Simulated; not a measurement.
Results of a calculation; reference values are marked as such.
Yb3+, configuration [Xe] 4f13. Code: a radial shooting solver on a logarithmic mesh with Libxc functionals. Model: scalar-relativistic Kohn-Sham, r2SCAN, spin-polarised, spherical densities, finite nucleus; open shells are filled with parallel spins first (spin-orbit coupling, left out, can overturn this in heavy ions); meta-GGA in the generalised Kohn-Sham scheme; Fermi nuclear charge, rms radius 5.3108 fm.

Local quantities along the radius. ELF = 1/(1 + alpha^2) is the electron localisation function; alpha = (tau - tau_W)/tau_unif compares the Pauli kinetic energy density with that of the uniform gas (summed over spins); s = |grad rho|/(2 (3 pi^2)^(1/3) rho^(4/3)) is the reduced gradient; 4 pi r^2 rho is in e/bohr. tau is taken from the large components.

r (bohr),ELF,alpha,s,4 pi r^2 rho
0.0009572,0.999,0.02352,0.8855,5.621
0.001105,0.999,0.02397,0.8234,7.054
0.001287,0.999,0.02464,0.7670,8.931
0.001486,0.999,0.02549,0.7216,11.13
0.001716,0.999,0.02660,0.6831,13.80
0.001982,0.999,0.02803,0.6510,17.02
0.002289,0.999,0.02985,0.6247,20.88
0.002644,0.999,0.03218,0.6038,25.44
0.003078,0.999,0.03536,0.5873,31.08
0.003555,0.998,0.03926,0.5765,37.22
0.004105,0.998,0.04435,0.5704,44.12
0.004741,0.997,0.05106,0.5689,51.68
0.005475,0.996,0.06007,0.5720,59.71
0.006323,0.995,0.07239,0.5799,67.92
0.007361,0.992,0.09076,0.5935,76.32
0.008502,0.987,0.1159,0.6115,83.50
0.009818,0.977,0.1529,0.6341,89.32
0.01134,0.958,0.2084,0.6607,93.23
0.0131,0.921,0.2934,0.6888,94.84
0.01512,0.848,0.4238,0.7137,94.08
0.01747,0.723,0.6184,0.7258,91.38
0.02033,0.551,0.9019,0.7083,87.54
0.02348,0.409,1.202,0.6464,84.60
0.02712,0.336,1.406,0.5385,84.17
0.03132,0.342,1.387,0.4136,87.71
0.03617,0.424,1.166,0.3184,95.65
0.04177,0.554,0.8979,0.2805,106.8
0.04863,0.677,0.6899,0.2972,118.7
0.05616,0.738,0.5960,0.3472,126.0
0.06486,0.732,0.6053,0.4119,126.2
0.07491,0.649,0.7355,0.4705,118.9
0.08651,0.496,1.007,0.4882,107.6
0.09991,0.365,1.319,0.4245,98.42
0.1163,0.355,1.349,0.2922,97.10
0.1343,0.476,1.049,0.2147,104.1
0.1551,0.637,0.7546,0.2346,112.7
0.1792,0.726,0.6144,0.3215,113.5
0.2069,0.708,0.6427,0.4400,101.4
0.2389,0.546,0.9124,0.5450,80.54
0.2782,0.301,1.524,0.5159,60.95
0.3213,0.257,1.698,0.2949,54.15
0.371,0.435,1.139,0.1557,58.43
0.4285,0.643,0.7454,0.1971,64.70
0.4948,0.714,0.6325,0.3071,64.07
0.5715,0.677,0.6903,0.4294,54.63
0.66,0.556,0.8933,0.5373,41.05
0.7684,0.401,1.222,0.5917,28.45
0.8874,0.339,1.398,0.5603,20.74
1.025,0.394,1.240,0.5184,16.24
1.184,0.512,0.9761,0.5532,13.01
1.367,0.594,0.8274,0.6808,9.821
1.579,0.592,0.8300,0.9012,6.605
1.838,0.492,1.017,1.271,3.701
2.122,0.314,1.479,1.842,1.795
2.451,0.132,2.564,2.809,0.7209
2.831,0.034,5.335,4.538,0.2351
3.269,0.005,13.46,7.833,0.06113
3.775,0.001,41.76,14.54,0.01243
4.395,0.000,173.1,30.37,0.001740
5.076,0.000,808.0,66.23,0.0002043

On this mesh the ELF has minima near r = 0.027, 0.12, 0.32, 0.89 bohr, which separate the shells, and maxima near 0.056 (0.74), 0.18 (0.73), 0.49 (0.71), 1.4 (0.59).

The run behind this took 0.35 s of wall time on one thread (processor not recorded).
